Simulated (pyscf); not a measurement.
H₂B–SiH₃ (SMILES B[SiH3]) -> H₂B–SiH₃ (SMILES B[SiH3]) (concerted two-bond exchange; singlet surface; B–H, H–Si broken, B–H, H–Si formed). Single points on ωB97X-D3(BJ)/def2-SVP structures (PySCF, gas phase). MP2 and CC: frozen core, UHF for open shells. ΔMP2 is the change of the MP2 total energy from the triple- to the quadruple-zeta basis. Energies in kcal/mol from the reactant's lowest minimum found.

| level | barrier | reaction energy |
|---|---|---|
| PBE/def2-TZVP | 10.7 | 0.0 |
| ωB97M-D3(BJ)/def2-TZVP | 16.2 | 0.0 |
| HF/def2-TZVP | 32.9 | 0.0 |
| MP2/def2-QZVPP | 18.3 | 0.0 |
| CCSD/def2-TZVPP | 21.1 | 0.0 |
| CCSD(T)/def2-TZVPP | 19.0 | 0.0 |
| CCSD(T)/def2-TZVPP + ΔMP2(QZVPP) | 19.0 | 0.0 |

On the reactant side the descent ends in a hydrogen-bridged form of the same molecule (no frequency run), 4.8 kcal/mol over the lowest minimum found and 14.6 kcal/mol under the saddle at ωB97X-D3(BJ)/def2-TZVP. On the product side the descent ends in a hydrogen-bridged form of the same molecule (no frequency run), 4.8 kcal/mol over the lowest minimum found and 14.6 kcal/mol under the saddle at ωB97X-D3(BJ)/def2-TZVP. What is counted as formed (B–H) is already present as a longer contact in the bridged form on the reactant side; reaching that form from the lowest minimum is not part of this descent. What is counted as broken (B–H) persists as a longer contact in the bridged form on the product side; opening that bridge is not part of this descent either. This is the saddle that the search found; another between the same sides may lie lower. The CCSD(T) − MP2 part came from the unnamed code, without density fitting, on the same reference.
